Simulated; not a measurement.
`FBOC(F)(F)F` and `C=C(F)C(F)(F)F` differ in one atom or group.

PBE0-D4/def2-TZVP geometries, multiplicity 1. Each molecule was computed in one conformer, which needn't be the lowest.

| property | `FBOC(F)(F)F` |
| --- | --- |
| zero-point energy (PBE0-D4/def2-TZVP) / kJ/mol | 93.7 |
| size of the dipole moment (B3LYP/def2-TZVPP) / D | 0.82 |
| HOMO energy (B3LYP/def2-TZVPP) / eV | -10.58 |
| HOMO–LUMO gap (B3LYP/def2-TZVPP) / eV | 9.71 |
| LUMO energy (B3LYP/def2-TZVPP) / eV | -0.87 |
| size of the dipole moment (ωB97M-V/def2-TZVPP) / D | 0.80 |

(1) What does the change do to each property? (An estimate is asked.)

Answers

(1) The program gave:
| property | `C=C(F)C(F)(F)F` | shift |
| --- | --- | --- |
| zero-point energy (PBE0-D4/def2-TZVP) / kJ/mol | 130.8 | 37.1 |
| size of the dipole moment (B3LYP/def2-TZVPP) / D | 2.11 | 1.29 |
| HOMO energy (B3LYP/def2-TZVPP) / eV | -8.33 | 2.25 |
| HOMO–LUMO gap (B3LYP/def2-TZVPP) / eV | 7.34 | -2.37 |
| LUMO energy (B3LYP/def2-TZVPP) / eV | -0.99 | -0.12 |
| size of the dipole moment (ωB97M-V/def2-TZVPP) / D | 2.10 | 1.30 |

With PBE0 the HOMO rises by 2.25 eV and the LUMO falls by 0.14 eV, so the gap narrows by about 2.39 eV. PBE moves the HOMO by 1.83 eV and ωB97M-V by 2.36 eV. The zero-point energy changes by 37.1 kJ/mol with +3 modes. Dipoles are sizes alone; their direction can turn.

B3LYP here is the variant with VWN-RPA as its local correlation; programs differ in this.

Positive LUMOs are unbound, so they and the gaps depend on the basis.

Wall times of runs on species here (8 to 9 atoms): PBE0-D4/def2-TZVPP single point (2 runs), 1.6 to 2.5 s each; B97M-V/def2-TZVPP single point (2 runs), 3.6 to 6 s each; wB97M-V/def2-TZVPP single point (2 runs), 5 to 8 s each; PBE0-D4/def2-TZVP relaxation (2 runs), 16 to 22 s each; PBE0-D4/def2-TZVP vibrational analysis (2 runs), 83 s to 1.9 min each. They ran on 4 threads of Intel Xeon Platinum 8488C (where recorded). Some hosts were shared with other jobs. The program was a development build.
